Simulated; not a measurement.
Values are calculated unless marked as measured or tabulated.
Tc6+, 37 electrons, occupied as [Kr] 4d1.

Code: a radial shooting solver on a logarithmic mesh with Libxc functionals. Model: Dirac Kohn-Sham, LDA (Slater exchange, Perdew-Wang correlation), spin-unpolarised, spherical densities, point nucleus; open shells are shared between the two j in proportion to 2j + 1.

Energy parts (hartree):
| part | energy |
|---|---|
| total | -4273.70957 |
| kinetic | 4438.71780 |
| electron-nucleus | -10216.26607 |
| Hartree | 1625.18960 |
| exchange-correlation | -121.35091 |

Orbitals (lengths in bohr, moments of r in powers of bohr; r(max) is where P^2 peaks):
| orbital | occ. | eigenvalue (hartree) | <r> | r(max) |
|---|---|---|---|---|
| 1s1/2 | 2 | -768.6418 | 0.03432 | 0.02230 |
| 2s1/2 | 2 | -112.4018 | 0.1494 | 0.1264 |
| 2p1/2 | 2 | -103.9630 | 0.1272 | 0.09816 |
| 2p3/2 | 4 | -99.62489 | 0.1318 | 0.1021 |
| 3s1/2 | 2 | -22.13467 | 0.4156 | 0.3727 |
| 3p1/2 | 2 | -18.89100 | 0.4090 | 0.3594 |
| 3p3/2 | 4 | -18.16285 | 0.4197 | 0.3689 |
| 3d3/2 | 4 | -12.40757 | 0.3962 | 0.3088 |
| 3d5/2 | 6 | -12.26711 | 0.3996 | 0.3116 |
| 4s1/2 | 2 | -5.64282 | 1.023 | 0.9356 |
| 4p1/2 | 2 | -4.64798 | 1.090 | 0.9831 |
| 4p3/2 | 4 | -4.52370 | 1.114 | 1.005 |
| 4d3/2 | 0.4 | -2.96640 | 1.314 | 1.147 |
| 4d5/2 | 0.6 | -2.94882 | 1.322 | 1.155 |

The highest occupied level is 4d5/2 at -80.241 eV. For comparison, the ionisation energy in NIST's Atomic Spectra Database is 88 eV (theoretical). In exact Kohn-Sham theory the highest level is minus the ionisation energy, but local and semilocal functionals leave it too shallow, through self-interaction and a potential that decays too fast; potentials with the right tail come closer.

Beside tabulated values, note that spin-unpolarised runs miss the spin-polarisation part of the exchange energy of open shells.

The run behind this needed 0.16 s on one thread (processor not recorded).
